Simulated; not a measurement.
## Worked example: C3H7Cl + KNH2 → C3H9N + KCl

Species: C3H7Cl `CC(C)Cl`, singlet; KNH2 `[NH2][K]`, singlet; C3H9N (isopropylamine) `CC(C)N`, singlet; KCl, singlet. The partners trade Cl for NH2: C–Cl and K–NH2 bonds give way to C–NH2 and K–Cl.

Shapes, held fixed at every level: PBE0-D4/def2-TZVP. Flexible molecules stand in one conformer, not always the lowest. Programs: an electronic-structure code. The zero-point and thermal change to 298 K, harmonic and unscaled (PBE0-D4/def2-TZVP), is +11.1 kJ/mol.

At CCSD(T)/def2-TZVPP; 1 Eh = 2625.50 kJ/mol:

```
species   energy (Eh)
 C3H7Cl   -578.048936
   KNH2   -655.194821
  C3H9N   -174.187936
    KCl  -1059.140278
```

Problem. Work out ΔH(298 K) of the reaction at this level.

Solution. 
1. Products less reactants: (-174.187936) + (-1059.140278) − [(-578.048936) + (-655.194821)] = -0.084457 Eh = -221.7 kJ/mol.
2. With the thermal change: -221.7 + (+11.1) = -210.6 kJ/mol.

Other levels give -271.1 (HF/def2-SVP) to -198.0 kJ/mol (PBE-D4/def2-TZVPP). No measured value is set beside it here. Outer-core shells of K are correlated in most correlated rows, in sets that cover them unevenly.

Time and hardware: 28 timed runs behind this (inputs of 2 to 13 atoms) needed 0.4 s to 6.8 min of wall time each (median 3.9 s), on 2 to 4 threads of various AMD EPYC and Arm Neoverse processors (where recorded). Some hosts were shared with other jobs. The program was a development build.
